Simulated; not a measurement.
Consider the redistribution: `C[SiH](C)[AlH][Cl]` + `[CH3][GeH2][C]#N` → `C[SiH](C)C#N` + `[CH3][GeH2][AlH][Cl]`.

Gas-phase electronic energies from the program, PBE0-D4/def2-TZVP geometries. CCSD(T)/CBS is the MP2 limit (def2-TZVPP, def2-QZVPP) plus CCSD(T) − MP2 in def2-TZVPP, frozen cores. Functionals use def2-TZVPP. B3LYP here is the variant with VWN-RPA as its local correlation; programs differ in this. For Ge outer-core shells are correlated without core-valence functions, which leaves a few kJ/mol of doubt a bond. Scalar relativity is left out up to krypton. Each species was taken in one conformer, which may not be the lowest.

```csv
level,ΔE (eV)
r2SCAN-D4,-0.55
PBE0-D4,-0.50
B3LYP-D4,-0.54
ωB97X-V,-0.49
PBE,-0.49
CCSD/def2-TZVPP,-0.49
MP2/CBS(def2),-0.56
CCSD/CBS(def2),-0.53
```

(1) What does CCSD(T)/CBS give? (Best estimate.)

Largest T1 diagnostic among the species: 0.012.

Answers

(1) The calculation gave: -0.53 eV. The listed levels differ from it by -0.02, 0.03, -0.01, 0.04, 0.04, 0.04, -0.03, 0.00 eV.

CCSD(T)/CBS has its own doubt, a few kJ/mol and more with outer-core shells, so smaller differences from it don't rank the levels.

Wall times of runs on species here (9 to 13 atoms): PBE0-D4/def2-TZVPP single point (4 runs), 2.5 to 4.9 s each; PBE0-D4/def2-TZVP vibrational analysis (2 runs), 2.3 to 4.5 min each. They ran on 2 to 4 threads of Arm Neoverse V1 or Intel Xeon Platinum 8259CL (where recorded). Some hosts were shared with other jobs. The program was a development build.
